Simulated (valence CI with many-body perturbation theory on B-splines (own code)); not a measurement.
Level structure of Es XXXV

Calculated by relativistic CI+MBPT: five valence electrons over a frozen Dirac-Fock core [Kr] 4d10 4f14, radial functions for each j: 9 s, 9 p, 8 d, 6 f, 3 g, 1 h, with the one-electron correlation potential Σ1 (screened to all orders), the two-electron term Σ2, the three-electron term Σ3, Breit, model QED; selected single and double excitations, second order for the rest (own B-spline code, finite nucleus).

The last digits are not significant, and no measured levels were compared; by estimate large intervals hold to a few tenths of a per cent, small ones and those within an open d or f shell to about a per cent. The list stops below the first excitations out of the core.

Levels 1 to 10 of 10, with energies above the lowest level, (5s^2 5p1/2^2 5p3/2) J=3/2. "Leading %" is the weight of the configuration and term that name the level; weights of strongly mixed levels are sums over their largest components and can fall short. In the jj column 3d3/2^4 stands for four electrons in 3d with j = 3/2.

```json
{"No.": "1", "Configuration": "5s2 5p3", "Term": "2P°", "J": "3/2", "E (cm⁻¹)": "0", "Leading %": "48", "Second component": "27 % 5s2 5p3 2D°", "Leading jj": "5s^2 5p1/2^2 5p3/2 (100 %)"}
{"No.": "2", "Configuration": "5s2 5p3", "Term": "4S°", "J": "3/2", "E (cm⁻¹)": "885940", "Leading %": "55", "Second component": "44 % 5s2 5p3 2D°", "Leading jj": "5s^2 5p1/2 5p3/2^2 (99 %)"}
{"No.": "3", "Configuration": "5s2 5p3", "Term": "2D°", "J": "5/2", "E (cm⁻¹)": "915970", "Leading %": "99", "Second component": "", "Leading jj": "5s^2 5p1/2 5p3/2^2 (99 %)"}
{"No.": "4", "Configuration": "5s2 5p3", "Term": "2P°", "J": "1/2", "E (cm⁻¹)": "955170", "Leading %": "99", "Second component": "", "Leading jj": "5s^2 5p1/2 5p3/2^2 (99 %)"}
{"No.": "5", "Configuration": "5s2 5p2 5d", "Term": "2D", "J": "3/2", "E (cm⁻¹)": "1020500", "Leading %": "41", "Second component": "34 % 5s2 5p2 5d 4F", "Leading jj": "5s^2 5p1/2^2 5d3/2 (99 %)"}
{"No.": "6", "Configuration": "5s2 5p2 5d", "Term": "2D", "J": "5/2", "E (cm⁻¹)": "1221300", "Leading %": "33", "Second component": "20 % 5s2 5p2 5d 4D", "Leading jj": "5s^2 5p1/2^2 5d5/2 (97 %)"}
{"No.": "7", "Configuration": "5s 5p4", "Term": "4P", "J": "5/2", "E (cm⁻¹)": "1550300", "Leading %": "68", "Second component": "28 % 5s 5p4 2D", "Leading jj": "5s 5p1/2^2 5p3/2^2 (96 %)"}
{"No.": "8", "Configuration": "5s 5p4", "Term": "2S", "J": "1/2", "E (cm⁻¹)": "1633600", "Leading %": "61", "Second component": "26 % 5s 5p4 4P", "Leading jj": "5s 5p1/2^2 5p3/2^2 (95 %)"}
{"No.": "9", "Configuration": "5s 5p4", "Term": "2P", "J": "3/2", "E (cm⁻¹)": "1641300", "Leading %": "45", "Second component": "34 % 5s 5p4 2D", "Leading jj": "5s 5p1/2^2 5p3/2^2 (93 %)"}
{"No.": "10", "Configuration": "5s2 5p3", "Term": "2P°", "J": "3/2", "E (cm⁻¹)": "1847000", "Leading %": "51", "Second component": "28 % 5s2 5p3 2D°", "Leading jj": "5s^2 5p3/2^3 (99 %)"}
```

The ionisation energy to 5s2 5p2 3P_0 of the next ion comes out as 1169.8 eV (NIST: 1180 ± 60 eV (theoretical)). All 10 levels together are meant to be complete up to 1875900 cm⁻¹.

The run behind this took 2.8 min on one thread of Arm Neoverse V1. The host was shared, so the time is rough.
